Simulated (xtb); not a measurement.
xtb input (GFN1-xTB):

```bash
xtb mol.xyz --gfn 1 --sp --chrg 0 --uhf 0
```
mol.xyz:
```
7

Si    -1.07247936     0.08671498     0.21192337
P      1.12328073    -0.06802843    -0.33237524
H     -1.81711390    -0.89255904    -0.61340246
H     -1.53175281     1.45323290    -0.12913028
H     -1.35648375    -0.17410058     1.64265359
H      1.31288995    -1.29737137     0.35134168
H      1.55796051     0.71721488     0.76723878
```

Output:

```
           -------------------------------------------------
          |                Calculation Setup                |
           -------------------------------------------------

           -------------------------------------------------
          |                 G F N 1 - x T B                 |
           -------------------------------------------------

        Reference                      10.1021/acs.jctc.7b00118
      * Hamiltonian:
        H0-scaling (s, p, d)           1.850000    2.250000    2.000000
        zeta-weighting                 0.000000
      * Dispersion:
        s8                             2.400000
        a1                             0.630000
        a2                             5.000000
        s9                             0.000000
      * Repulsion:
        kExp                           1.500000
        rExp                           1.000000
      * Coulomb:
        alpha                          2.000000
        third order                    atomic
        anisotropic                    false
      * Halogen bond correction:
        rad-scale                      1.300000
        damping                        0.440000

          ...................................................
          :                      SETUP                      :
          :.................................................:
          :  # basis functions                  30          :
          :  # atomic orbitals                  28          :
          :  # shells                           16          :
          :  # electrons                        14          :
          :  # halogen bonds                     0          :
          :  max. iterations                   250          :
          :  Hamiltonian                  GFN1-xTB          :
          :  restarted?                      false          :
          :  GBSA solvation                  false          :
          :  PC potential                    false          :
          :  electronic temp.          300.0000000     K    :
          :  accuracy                    1.0000000          :
          :  -> integral cutoff          0.2500000E+02      :
          :  -> integral neglect         0.1000000E-07      :
          :  -> SCF convergence          0.1000000E-05 Eh   :
          :  -> wf. convergence          0.2000000E-04 e    :
          :  Broyden damping             0.4000000          :
          :  net charge                          0          :
          :  unpaired electrons                  0          :
          ...................................................

 iter      E             dE          RMSdq      gap      omega  full diag
   1     -7.1705271 -0.717053E+01  0.411E+00    5.10       0.0  T
   2     -7.2073904 -0.368634E-01  0.294E+00    5.49       1.0  T
   3     -7.2294001 -0.220097E-01  0.148E+00    5.30       1.0  T
   4     -7.2337097 -0.430964E-02  0.261E-01    5.42       1.0  T
   5     -7.2338787 -0.168963E-03  0.429E-02    5.43       1.0  T
   6     -7.2338862 -0.752240E-05  0.175E-02    5.42       2.2  T
   7     -7.2338883 -0.203829E-05  0.271E-03    5.43      13.9  T
   8     -7.2338883 -0.204059E-07  0.352E-04    5.43     107.5  T
   9     -7.2338883 -0.592004E-09  0.220E-04    5.42     171.5  T
  10     -7.2338883 -0.224811E-09  0.504E-05    5.43     749.2  T
  11     -7.2338883 -0.118465E-10  0.490E-06    5.43    7713.9  T

   *** convergence criteria satisfied after 11 iterations ***

         #    Occupation            Energy/Eh            Energy/eV
      -------------------------------------------------------------
         1        2.0000           -0.7392825             -20.1169
         2        2.0000           -0.6188681             -16.8403
         3        2.0000           -0.5056174             -13.7586
         4        2.0000           -0.4784363             -13.0189
         5        2.0000           -0.4680999             -12.7376
         6        2.0000           -0.4616662             -12.5626
         7        2.0000           -0.4076577             -11.0929 (HOMO)
         8                         -0.2082914              -5.6679 (LUMO)
         9                         -0.2036733              -5.5422
        10                         -0.1843507              -5.0164
        11                         -0.1836342              -4.9969
        12                         -0.1459136              -3.9705
       ...                                ...                  ...
        28                          1.3450032              36.5994
      -------------------------------------------------------------
                  HL-Gap            0.1993663 Eh            5.4250 eV
             Fermi-level           -0.3079745 Eh           -8.3804 eV

 SCC (total)                   0 d,  0 h,  0 min,  0.009 sec
 SCC setup                      ...        0 min,  0.000 sec (  3.048%)
 Dispersion                     ...        0 min,  0.000 sec (  1.064%)
 classical contributions        ...        0 min,  0.000 sec (  0.462%)
 integral evaluation            ...        0 min,  0.003 sec ( 29.021%)
 iterations                     ...        0 min,  0.004 sec ( 40.904%)
 molecular gradient             ...        0 min,  0.002 sec ( 21.932%)
 printout                       ...        0 min,  0.000 sec (  2.596%)

         :::::::::::::::::::::::::::::::::::::::::::::::::::::
         ::                     SUMMARY                     ::
         :::::::::::::::::::::::::::::::::::::::::::::::::::::
         :: total energy              -7.189878160146 Eh    ::
         :: gradient norm              0.030026740534 Eh/a0 ::
         :: HOMO-LUMO gap              5.425032521617 eV    ::
         ::.................................................::
         :: SCC energy                -7.233888275729 Eh    ::
         :: -> electrostatic           0.003354227988 Eh    ::
         :: repulsion energy           0.045890318451 Eh    ::
         :: dispersion energy         -0.001880202868 Eh    ::
         :: halogen bond corr.         0.000000000000 Eh    ::
         :: add. restraining           0.000000000000 Eh    ::
         :: total charge               0.000000000000 e     ::
         :::::::::::::::::::::::::::::::::::::::::::::::::::::

           -------------------------------------------------
          |                Property Printout                |
           -------------------------------------------------

    * Orbital Energies and Occupations

         #    Occupation            Energy/Eh            Energy/eV
      -------------------------------------------------------------
         1        2.0000           -0.7392825             -20.1169
         2        2.0000           -0.6188681             -16.8403
         3        2.0000           -0.5056174             -13.7586
         4        2.0000           -0.4784363             -13.0189
         5        2.0000           -0.4680999             -12.7376
         6        2.0000           -0.4616662             -12.5626
         7        2.0000           -0.4076577             -11.0929 (HOMO)
         8                         -0.2082914              -5.6679 (LUMO)
         9                         -0.2036733              -5.5422
        10                         -0.1843507              -5.0164
        11                         -0.1836342              -4.9969
        12                         -0.1459136              -3.9705
        13                         -0.1027162              -2.7951
        14                         -0.0921922              -2.5087
        15                         -0.0629969              -1.7142
        16                         -0.0617060              -1.6791
        17                         -0.0578434              -1.5740
Note: The following floating-point exceptions are signalling: IEEE_DENORMAL
normal termination of xtb
        18                         -0.0546545              -1.4872
       ...                                ...                  ...
        28                          1.3450032              36.5994
      -------------------------------------------------------------
                  HL-Gap            0.1993663 Eh            5.4250 eV
             Fermi-level           -0.3079745 Eh           -8.3804 eV

  Mulliken/CM5 charges         n(s)   n(p)   n(d)
     1Si    0.20025 -0.05024   1.307  1.959  0.534
     2P    -0.06428 -0.22358   1.753  3.261  0.050
     3H    -0.07188  0.00970   1.072  0.000  0.000
     4H    -0.07188  0.00970   1.072  0.000  0.000
     5H    -0.07192  0.00928   1.072  0.000  0.000
     6H     0.03986  0.12257   0.960  0.000  0.000
     7H     0.03986  0.12257   0.960  0.000  0.000

Wiberg/Mayer (AO) data.
largest (>0.10) Wiberg bond orders for each atom

 ---------------------------------------------------------------------------
     #   Z sym  total        # sym  WBO       # sym  WBO       # sym  WBO
 ---------------------------------------------------------------------------
     1  14 Si   4.160 --     2 P    1.227     4 H    0.930     3 H    0.930
                             5 H    0.927
     2  15 P    3.155 --     1 Si   1.227     6 H    0.924     7 H    0.924
     3   1 H    0.990 --     1 Si   0.930
     4   1 H    0.990 --     1 Si   0.930
     5   1 H    0.991 --     1 Si   0.927
     6   1 H    1.002 --     2 P    0.924
     7   1 H    1.002 --     2 P    0.924
 ---------------------------------------------------------------------------

Topologies differ in total number of bonds
Writing topology from bond orders to xtbtopo.mol

 dipole moment from electron density (au)
     X       Y       Z
   0.1128  -0.0915   0.3769  total (Debye):    1.027

           -------------------------------------------------
          | TOTAL ENERGY               -7.189878160146 Eh   |
          | GRADIENT NORM               0.030026740534 Eh/α |
          | HOMO-LUMO GAP               5.425032521617 eV   |
           -------------------------------------------------

------------------------------------------------------------------------
------------------------------------------------------------------------
 total:
 SCF:
```
